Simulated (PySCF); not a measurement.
These are B3LYP-D3(BJ)/def2-TZVP (PySCF) values and carry that method's errors. Gas-phase values, no solvent. One relaxed conformer stands for a flexible species; it need not be the lowest. B3LYP has the VWN-RPA correlation part, as in Gaussian. Excitations are Tamm–Dancoff values on a coarser integration grid. The basis has no diffuse functions, so Rydberg states are missing or too high.

Reference species (SMILES): `[SiH2]=CN=[SiH2]` (Si–C–N–Si torsion 180°) (neutral, multiplicity 1).

```yaml
HOMO–LUMO gap: 2.95 eV
T1 excitation (TDA): 1.34 eV
LUMO: -2.33 eV
```

After one change: the HOMO–LUMO gap increases by 1.04 eV; the T1 excitation (TDA) goes up by 0.78 eV; the LUMO goes up by 0.30 eV.

Problem. What was changed between the two runs? The new species is one of these.
(A) `[H]/N=[SiH]\C=[SiH2]` (N–Si–C–Si torsion 180°)
(B) `C1=[SiH][SiH2]N1`
(C) `C1N=[SiH][SiH2]1`
(D) `N=C=[SiH][SiH3]`

Solution. D, `N=C=[SiH][SiH3]`
